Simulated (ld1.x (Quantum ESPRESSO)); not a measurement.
Cutoff test, Lu (Z = 71), ultrasoft

| Quantity | Value |
| --- | --- |
| Element | lutetium (Lu) |
| Generator | ld1.x (Quantum ESPRESSO) 7.5 |
| Type | ultrasoft |
| Functional | PBEsol |
| Relativity | scalar-relativistic |
| Frozen core | [Kr] 4d10 |
| Valence charge | 25 |
| Reference configuration | 4f14 5s2 5p6 5d1 6s0.5 6p0 (charge +1.5) |
| Partial waves | 5s (bound): rcut 1.26, rcutus 1.34 bohr; 6s (bound): rcut 1.26, rcutus 1.34 bohr; 5p (bound): rcut 2.00, rcutus 2.65 bohr; 6p (bound, empty): rcut 2.00, rcutus 2.65 bohr; 5d (bound): rcut 2.55, rcutus 2.70 bohr; 5d channel at 0.6 Ry: rcut 2.55, rcutus 2.70 bohr; 4f (bound): rcut 1.15, rcutus 1.25 bohr; 4f channel at 2 Ry: rcut 1.15, rcutus 1.25 bohr |
| Local potential | all-electron potential smoothed inside 1.90 bohr (lloc = -2) |
| Core correction | none |
| Augmentation charge | PSQ, inside the norm-conserving radii |

The pseudo-atom Hamiltonian at the reference potential is diagonalised in spherical Bessel functions j_l(qr) that vanish at 20 bohr, with q² up to the cutoff. All-electron valence levels (Ry): 5s -5.2683, 6s -0.9707, 5p -3.1059, 6p -0.6273, 5d -0.8343, 4f -1.4865.

Problem. How do the lowest levels (Ry) of each channel move with the cutoff, and are there ghosts?

Solution.

| cutoff (Ry) | s #1 | s #2 | s #3 | p #1 | p #2 | d #1 | d #2 | f #1 | Σ f·Δε (mRy) |
| --- | --- | --- | --- | --- | --- | --- | --- | --- | --- |
| 8 | -5.1456 | -0.9537 | -0.3479 | -3.0930 | -0.5453 | -0.8152 | -0.2740 | -0.1817 | 18616.9 |
| 18 | -5.2656 | -0.9695 | -0.3522 | -3.1057 | -0.6227 | -0.8341 | -0.2818 | -0.1842 | 18240.0 |
| 30 | -5.2674 | -0.9705 | -0.3526 | -3.1059 | -0.6271 | -0.8343 | -0.2819 | -0.5447 | 13187.3 |
| 50 | -5.2682 | -0.9707 | -0.3526 | -3.1059 | -0.6273 | -0.8343 | -0.2819 | -1.3371 | 2092.3 |
| 70 | -5.2683 | -0.9707 | -0.3526 | -3.1059 | -0.6273 | -0.8343 | -0.2819 | -1.4659 | 288.1 |
| 110 | -5.2683 | -0.9707 | -0.3527 | -3.1059 | -0.6273 | -0.8343 | -0.2819 | -1.4853 | 16.9 |
| 160 | -5.2684 | -0.9707 | -0.3527 | -3.1059 | -0.6273 | -0.8343 | -0.2819 | -1.4863 | 2.6 |
| 260 | -5.2684 | -0.9707 | -0.3527 | -3.1059 | -0.6273 | -0.8343 | -0.2819 | -1.4865 | 0.4 |
| 400 | -5.2684 | -0.9707 | -0.3527 | -3.1059 | -0.6273 | -0.8343 | -0.2819 | -1.4865 | 0.0 |

Result: no extra level below or beside the all-electron valence levels (s, p, d, f tested); 10 mRy is reached at 140 Ry and 1 mRy at 200 Ry.

Test run stopped at test 4 of 7 (negative rho).

Time and hardware: the run behind this took 2.4 s on one thread (processor not recorded).
